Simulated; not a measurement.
Results of a calculation; reference values are marked as such.
Og I, configuration [Rn] 5f14 6d10 7s2 7p6 (a chosen configuration; the ground configuration is not known).

Level of theory: scalar-relativistic Kohn-Sham, r2SCAN, spin-unpolarised, spherical densities, finite nucleus; meta-GGA in the generalised Kohn-Sham scheme; Fermi nuclear charge, rms radius 6.14 fm (estimated from 0.836 A^(1/3) + 0.57 fm) (a radial shooting solver on a logarithmic mesh with Libxc functionals).

Energy parts (Ry):
| part | energy |
|---|---|
| total | -108328.8398 |
| kinetic | 151190.3197 |
| electron-nucleus | -295667.4661 |
| Hartree | 37657.8486 |
| exchange-correlation | -1509.5419 |

Orbitals (lengths in bohr, moments of r in powers of bohr):
1s: occ. 2; eigenvalue (Ry) -16383.52; <1/r> 217.3
2s: occ. 2; eigenvalue (Ry) -3434.113; <1/r> 51.23
2p: occ. 6; eigenvalue (Ry) -2469.665; <1/r> 33.79
3s: occ. 2; eigenvalue (Ry) -935.0661; <1/r> 17.91
3p: occ. 6; eigenvalue (Ry) -679.3200; <1/r> 13.27
3d: occ. 10; eigenvalue (Ry) -541.2078; <1/r> 11.78
4s: occ. 2; eigenvalue (Ry) -276.2541; <1/r> 7.764
4p: occ. 6; eigenvalue (Ry) -193.6286; <1/r> 6.079
4d: occ. 10; eigenvalue (Ry) -141.0297; <1/r> 5.395
4f: occ. 14; eigenvalue (Ry) -94.52151; <1/r> 5.007
5s: occ. 2; eigenvalue (Ry) -76.55222; <1/r> 3.679
5p: occ. 6; eigenvalue (Ry) -48.86316; <1/r> 2.932
5d: occ. 10; eigenvalue (Ry) -29.23871; <1/r> 2.518
5f: occ. 14; eigenvalue (Ry) -11.54487; <1/r> 2.113
6s: occ. 2; eigenvalue (Ry) -16.49428; <1/r> 1.738
6p: occ. 6; eigenvalue (Ry) -8.39775; <1/r> 1.328
6d: occ. 10; eigenvalue (Ry) -2.72166; <1/r> 0.9998
7s: occ. 2; eigenvalue (Ry) -2.10087; <1/r> 0.7262
7p: occ. 6; eigenvalue (Ry) -0.54400; <1/r> 0.4715

The highest occupied level is 7p at -7.402 eV. Summed over all electrons, <r^2> = 97.27 bohr^2, which gives a Langevin (diamagnetic) susceptibility term of -77 x 10^-6 cm^3/mol. The density falls to 0.001 e/bohr^3 at r = 4.76 bohr.

Run time: the run behind this took 0.17 s of wall time on one thread (processor not recorded).
